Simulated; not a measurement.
Values are calculated unless marked as measured or tabulated.
Fe V, 22 electrons, occupied as [Ne] 3s2 3p5.5 3d4 4f0.5 (fractional occupations, a model configuration). Level of theory: scalar-relativistic Kohn-Sham, SOGGA, spin-unpolarised, spherical densities, point nucleus (a radial shooting solver on a logarithmic mesh with Libxc functionals).

Unscreened Slater integrals over Kohn-Sham orbitals (hartree).

integral,value
"F0(4f,4f)",0.24809
"F2(4f,4f)",0.13499
"F4(4f,4f)",0.089228
"F6(4f,4f)",0.065707
"F0(4f,3d)",0.31361
"F2(4f,3d)",0.043617
"F4(4f,3d)",0.015722
"G1(4f,3d)",0.019753
"G3(4f,3d)",0.011312
"G5(4f,3d)",0.0077445
"F0(4f,3p)",0.31421
"F2(4f,3p)",0.037736
"G2(4f,3p)",0.0088906
"G4(4f,3p)",0.0057432
"F0(4f,3s)",0.31437
"G3(4f,3s)",0.0056290
"F0(3d,3d)",1.0253
"F2(3d,3d)",0.49165
"F4(3d,3d)",0.30947
"F0(3d,3p)",1.0571
"F2(3d,3p)",0.51166
"G1(3d,3p)",0.62778
"G3(3d,3p)",0.38689
"F0(3d,3s)",1.0756
"G2(3d,3s)",0.48239
"F0(3p,3p)",1.0992
"F2(3p,3p)",0.55361
"F0(3p,3s)",1.1182
"G1(3p,3s)",0.74323
"F0(3s,3s)",1.1390

Derived for the open shells (J is the average intra-shell exchange parameter used in DFT+U). 3p: J = F2/5 = 0.1107 hartree. 3d: Racah B = F2/49 - 5 F4/441 = 0.006525 hartree, C = 35 F4/441 = 0.02456 hartree, C/B = 3.76, F4/F2 = 0.629, J = (F2 + F4)/14 = 0.05722 hartree. 4f: F4/F2 = 0.661, F6/F2 = 0.487, J = (286 F2 + 195 F4 + 250 F6)/6435 = 0.01126 hartree.

The run behind this took 0.05 s on one thread (processor not recorded).
